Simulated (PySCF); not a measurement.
Someone meant to run PBE0/6-31G run with PySCF on CH7AlGeO (SMILES C[O][AlH][GeH3]), singlet, geometry from GFN2-xTB (such geometries of metal compounds can be far from the true shape).

Here is a job for PySCF.
```python
from pyscf import gto, scf, dft

mol = gto.Mole()
mol.atom = '''
    Al    1.041685    0.191980   -0.390420
    Ge   -0.549090   -0.040224    1.422223
    H    -1.274807   -1.367456    1.487669
    H    -0.135971    0.118200    2.864332
    H    -1.738662    0.895238    1.372085
    H     2.535978    0.502585   -0.206388
    O     0.503386    0.005304   -1.933588
    C     0.103716   -0.142334   -3.269645
    H    -0.060220   -1.198772   -3.491723
    H    -0.824085    0.407163   -3.440835
    H     0.877341    0.246033   -3.934232
'''
mol.basis = '6-31g'
mol.charge = 0
mol.spin = 0
mol.verbose = 4
mol.build()

mf = dft.RKS(mol)
mf = mf.define_xc_('0.25*HF + 0.75*PBE, PBE', xctype='GGA')
mf.kernel()
```

What the program printed (banner, timings and long lists left out):

```
PySCF version 2.14.0

[INPUT] verbose = 4
[INPUT] num. atoms = 11
[INPUT] num. electrons = 66
[INPUT] charge = 0
[INPUT] spin (= nelec alpha-beta = 2S) = 0
[INPUT] symmetry False subgroup None
[INPUT] Mole.unit = angstrom
[INPUT] Symbol           X                Y                Z      unit          X                Y                Z       unit  Magmom
[INPUT]  1 Al     1.041685000000   0.191980000000  -0.390420000000 AA    1.968499358068   0.362789621394  -0.737786873553 Bohr   0.0
[INPUT]  2 Ge    -0.549090000000  -0.040224000000   1.422223000000 AA   -1.037629717737  -0.076012343635   2.687611958057 Bohr   0.0
[INPUT]  3 H     -1.274807000000  -1.367456000000   1.487669000000 AA   -2.409036091678  -2.584117327393   2.811286974006 Bohr   0.0
[INPUT]  4 H     -0.135971000000   0.118200000000   2.864332000000 AA   -0.256947950883   0.223365627924   5.412803009828 Bohr   0.0
[INPUT]  5 H     -1.738662000000   0.895238000000   1.372085000000 AA   -3.285595003189   1.691754636303   2.592864869624 Bohr   0.0
[INPUT]  6 H      2.535978000000   0.502585000000  -0.206388000000 AA    4.792303877922   0.949748004315  -0.390016795397 Bohr   0.0
[INPUT]  7 O      0.503386000000   0.005304000000  -1.933588000000 AA    0.951261674940   0.010023107365  -3.653951757746 Bohr   0.0
[INPUT]  8 C      0.103716000000  -0.142334000000  -3.269645000000 AA    0.195994834735  -0.268972278214  -6.178733574554 Bohr   0.0
[INPUT]  9 H     -0.060220000000  -1.198772000000  -3.491723000000 AA   -0.113799307221  -2.265350765797  -6.598400172845 Bohr   0.0
[INPUT] 10 H     -0.824085000000   0.407163000000  -3.440835000000 AA   -1.557294953362   0.769426558056  -6.502235789818 Bohr   0.0
[INPUT] 11 H      0.877341000000   0.246033000000  -3.934232000000 AA    1.657934207852   0.464934987605  -7.434620990500 Bohr   0.0

nuclear repulsion = 305.623461775777
number of shells = 42
number of NR pGTOs = 208
number of NR cGTOs = 72
basis = 6-31g
ecp = {}

******** <class 'pyscf.dft.rks.RKS'> ********
method = RKS
initial guess = minao
damping factor = 0
level_shift factor = 0
DIIS = <class 'pyscf.scf.diis.CDIIS'>
diis_start_cycle = 1
diis_space = 8
diis_damp = 0
SCF conv_tol = 1e-09
SCF conv_tol_grad = None
SCF max_cycles = 50
direct_scf = True
direct_scf_tol = 1e-13
XC library pyscf.dft.libxc version 7.1.2
    S. Lehtola, C. Steigemann, M. J. T. Oliveira, and M. A. L. Marques,  SoftwareX 7, 1–5 (2018)
XC functionals = LDA,VWN
    P. A. M. Dirac,  Math. Proc. Cambridge Philos. Soc. 26, 376 (1930)
    F. Bloch,  Z. Phys. 57, 545 (1929)
    S. H. Vosko, L. Wilk, and M. Nusair,  Can. J. Phys. 58, 1200 (1980)
radial grids:
    Treutler-Ahlrichs [JCP 102, 346 (1995); DOI:10.1063/1.469408] (M4) radial grids

becke partition: Becke, JCP 88, 2547 (1988); DOI:10.1063/1.454033
pruning grids: <function nwchem_prune>
grids dens level: 3
symmetrized grids: False
atomic radii adjust function: <function treutler_atomic_radii_adjust>
small_rho_cutoff = 0
Set gradient conv threshold to 3.16228e-05
Initial guess from minao.
tot grids = 136680
init E= -2407.76454965753
  HOMO = -0.183448070051361  LUMO = -0.0333172979379559  gap/eV = 4.08527
cycle= 1 E= -2408.15070610417  delta_E= -0.386  |g|= 1.12  |ddm|= 3.15
  HOMO = -0.0732963938670221  LUMO = -0.00664476351628807  gap/eV = 1.81368
cycle= 2 E= -2407.67085257181  delta_E= 0.48  |g|= 1.87  |ddm|= 2.62
  HOMO = -0.163068117840773  LUMO = -0.0337475975388974  gap/eV = 3.51899
cycle= 3 E= -2408.12831003147  delta_E= -0.457  |g|= 0.818  |ddm|= 2.92
  HOMO = -0.148406837995438  LUMO = -0.0228389291831652  gap/eV = 3.41688
cycle= 4 E= -2408.2609115884  delta_E= -0.133  |g|= 0.0578  |ddm|= 0.816
  HOMO = -0.144927000720431  LUMO = -0.0272975944673957  gap/eV = 3.20086
cycle= 5 E= -2408.26194626035  delta_E= -0.00103  |g|= 0.0423  |ddm|= 0.227
  HOMO = -0.145118265163032  LUMO = -0.0257892185636828  gap/eV = 3.24711
cycle= 6 E= -2408.26254422032  delta_E= -0.000598  |g|= 0.0137  |ddm|= 0.0622
  HOMO = -0.14551138111092  LUMO = -0.0257411239302074  gap/eV = 3.25911
cycle= 7 E= -2408.26258882398  delta_E= -4.46e-05  |g|= 0.00336  |ddm|= 0.0167
  HOMO = -0.145841748703032  LUMO = -0.0258949735680574  gap/eV = 3.26392
cycle= 8 E= -2408.26259179831  delta_E= -2.97e-06  |g|= 0.000624  |ddm|= 0.00499
  HOMO = -0.145866277713896  LUMO = -0.0259043646394006  gap/eV = 3.26433
cycle= 9 E= -2408.26259188974  delta_E= -9.14e-08  |g|= 0.00016  |ddm|= 0.000816
  HOMO = -0.145869943038029  LUMO = -0.0258999460577138  gap/eV = 3.26455
cycle= 10 E= -2408.26259189639  delta_E= -6.64e-09  |g|= 1.41e-05  |ddm|= 0.00021
  HOMO = -0.145871794148491  LUMO = -0.025900513706179  gap/eV = 3.26458
cycle= 11 E= -2408.26259189645  delta_E= -5.91e-11  |g|= 2.57e-06  |ddm|= 4.19e-05
  HOMO = -0.145871685886063  LUMO = -0.0259005350792751  gap/eV = 3.26458
Extra cycle  E= -2408.26259189645  delta_E= -7.28e-12  |g|= 2.7e-06  |ddm|= 1.58e-05
converged SCF energy = -2408.26259189645
```

Problem. Find the mistake and give the fix.

Solution. The hybrid was given through define_xc_ with an HF term. The run ends without an error, but the exact-exchange term is dropped: -2408.26259 Eh against -2436.04902 Eh for the correct input. Mend: mf.xc = 'pbe0'.
```diff
 mf = dft.RKS(mol)
-mf = mf.define_xc_('0.25*HF + 0.75*PBE, PBE', xctype='GGA')
+mf.xc = 'pbe0'
 mf.kernel()
```
